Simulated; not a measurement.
Species: CH$_{4}$N$_{2}$S, charge 0, singlet. CH4N2S (SMILES C(N)(=S)N).
B3LYP-D3(BJ)/def2-TZVP minimum from the program:
```
C
N 1 1.3610
H 2 1.0053 1 115.76
H 2 1.0078 3 116.85 1 -150.36
N 1 1.3610 2 114.68 3 -171.37
H 5 1.0053 1 115.76 2 -171.37
H 5 1.0078 6 116.85 1 -150.36
S 1 1.6622 2 122.66 3 8.63
```

Quantity: enthalpy of formation at 298 K (by atomisation, with harmonic B3LYP-D3(BJ) thermal terms and the atoms' measured values of the G2/97 table; no spin-orbit terms), in kcal/mol. Open shells are spin-unrestricted; no spin-orbit coupling. CBS(X,Y): correlation extrapolated as X^-3, Hartree-Fock from the larger set. A bracket is a step between two methods taken in the basis named. Functionals run without relativity, which enters their misses. Double hybrids freeze cores in their MP2 part. 'core' is core correlation in cc-pwCVTZ (1s frozen past Ne), 'X2C' scalar relativity in cc-pVTZ-DK, both at CCSD(T). For partners of very few electrons the exact lower level stands in for a higher one.

Measured: 5.5 kcal/mol, 22.9 kJ/mol (CRC Handbook, as tabulated in the package chemicals); atomic spin-orbit terms, which the calculations lack, would raise the computed values.

Q: How far off this value is PBE/def2-TZVPD, in which direction, and which of these levels come nearer: B3LYP/def2-TZVPD, PBE0/def2-TZVPD, wB97M-V/def2-TZVPD, B2PLYP/def2-TZVPD, CCSD(T)/CBS(cc-pV(T+d)Z,cc-pV(Q+d)Z) + core + X2C?

A: PBE gives -24.4 kcal/mol, 29.9 kcal/mol below it. Errors of the others: B3LYP/def2-TZVPD -1.8; PBE0/def2-TZVPD -6.4; wB97M-V/def2-TZVPD -8.0; B2PLYP/def2-TZVPD 5.8; CCSD(T)/CBS(cc-pV(T+d)Z,cc-pV(Q+d)Z) + core + X2C -1.7; CCSD(T)/CBS(cc-pV(T+d)Z,cc-pV(Q+d)Z) + [CCSDT(Q) - CCSD(T)]/cc-pV(D+d)Z + core + X2C -2.6 kcal/mol. Nearer than PBE: B3LYP/def2-TZVPD, PBE0/def2-TZVPD, wB97M-V/def2-TZVPD, B2PLYP/def2-TZVPD, CCSD(T)/CBS(cc-pV(T+d)Z,cc-pV(Q+d)Z) + core + X2C, CCSD(T)/CBS(cc-pV(T+d)Z,cc-pV(Q+d)Z) + [CCSDT(Q) - CCSD(T)]/cc-pV(D+d)Z + core + X2C. The highest level lies far from the tabulated value, which was not checked at its source: another state or conformer, missing terms or a fault of the table are possible.
